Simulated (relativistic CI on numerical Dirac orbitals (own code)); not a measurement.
Sensitivity of the levels of Cm XXXVI to α and to the nuclear radius

Method of calculation: Dirac-Coulomb-Breit CI, KLI orbitals optimised for each configuration, derivatives by finite differences, unscaled Slater integrals, QED left out (own radial code, finite nucleus).

Configurations in the expansion (outside the closed core [Kr] 4d10): 4f¹⁴5s, 4f¹⁴5p, 4f¹⁴5d, 4f¹³5s², 4f¹⁴5f, 4f¹²5s5p², 4f¹³5s5p, 4f¹³5p². Levels of other configurations are missing.

With x = (α/α₀)² − 1 an excitation energy changes as ω = ω₀ + qx; K = 2q/ω₀ is the relative enhancement. Terms are leading LS components, so labels can repeat. The field-shift factor is F = δν/δ⟨r²⟩ for the transition from the lowest level.

Lowest level 4f¹⁴5s ²S1/2.

```tsv
Level	ω₀ (cm⁻¹)	q (cm⁻¹)	K	F (GHz/fm²)
4f¹⁴5p ²P°1/2	628791	161100	0.513	-4990
4f¹⁴5p ²P°3/2	1418899	1.305e+06	1.84	-5690
4f¹³5s² ²F°7/2	1609129	-1.791e+06	-2.23	5920
4f¹³5s² ²F°5/2	1728846	-1.681e+06	-1.94	5940
4f¹³5s5p ⁴D7/2	2165583	-1.645e+06	-1.52	957
4f¹³5s5p ²G7/2	2212336	-1.625e+06	-1.47	929
4f¹³5s5p ²G9/2	2212955	-1.632e+06	-1.47	940
4f¹³5s5p ²D5/2	2217439	-1.629e+06	-1.47	928
4f¹³5s5p ⁴G5/2	2287343	-1.534e+06	-1.34	972
4f¹³5s5p ²G7/2	2334635	-1.521e+06	-1.3	947
4f¹³5s5p ²D5/2	2336209	-1.513e+06	-1.29	943
4f¹³5s5p ⁴F3/2	2339054	-1.33e+06	-1.14	654
4f¹⁴5d ²D3/2	2384130	1.171e+06	0.982	-5380
```

At this charge energies of transitions that change n are usually good to better than 1 %, and those within a shell (Δn = 0) to a few per cent.
